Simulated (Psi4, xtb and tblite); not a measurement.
Internal rotation in SMILES COc1ccsc1-c1ccc[se]1 (C₉H₈OSSe), singlet. Scanned: dihedral C1–O2–C3–C4; all other coordinates were relaxed at GFN2-xTB. Points at φ and −φ are mirror images. Heavy atoms are numbered in the order of the SMILES COc1ccsc1-c1ccc[se]1, hydrogens after them in the order of the atoms that carry them; the mirror image has the same energies with the sign of each dihedral reversed.

Methods: PBE0/def2-SVP // GFN2-xTB (Psi4); GFN2-xTB (xtb and tblite); PBE-D3(BJ)/def2-SVP // GFN2-xTB (Psi4).

Energies relative to the lowest point of each profile, in kJ/mol:

```json
[
 {"φ / °": "-150", "PBE0/def2-SVP": "20.4", "GFN2-xTB": "42.2"},
 {"φ / °": "-120", "PBE0/def2-SVP": "18.6", "GFN2-xTB": "34.0"},
 {"φ / °": "-105", "PBE0/def2-SVP": "12.9", "GFN2-xTB": "25.8"},
 {"φ / °": "-90", "PBE0/def2-SVP": "8.2", "GFN2-xTB": "19.7"},
 {"φ / °": "-60", "PBE0/def2-SVP": "3.9", "GFN2-xTB": "11.8"},
 {"φ / °": "-15", "PBE0/def2-SVP": "0.4", "GFN2-xTB": "0.9"},
 {"φ / °": "15", "PBE0/def2-SVP": "0.4", "GFN2-xTB": "0.9"},
 {"φ / °": "30", "PBE0/def2-SVP": "1.6", "GFN2-xTB": "3.7"},
 {"φ / °": "60", "PBE0/def2-SVP": "3.9", "GFN2-xTB": "11.8"},
 {"φ / °": "75", "PBE0/def2-SVP": "5.2", "GFN2-xTB": "15.5"},
 {"φ / °": "135", "PBE0/def2-SVP": "21.8", "GFN2-xTB": "41.5"},
 {"φ / °": "165", "PBE0/def2-SVP": "20.8", "GFN2-xTB": "41.5"}
]
```

Problem. Predict the corresponding PBE-D3(BJ)/def2-SVP column.

Solution. -150: 19.1; -120: 17.3; -105: 12.2; -90: 8.1; -60: 4.3; -15: 0.5; 15: 0.5; 30: 1.7; 60: 4.3; 75: 5.5; 135: 20.5; 165: 19.6 (kJ/mol).
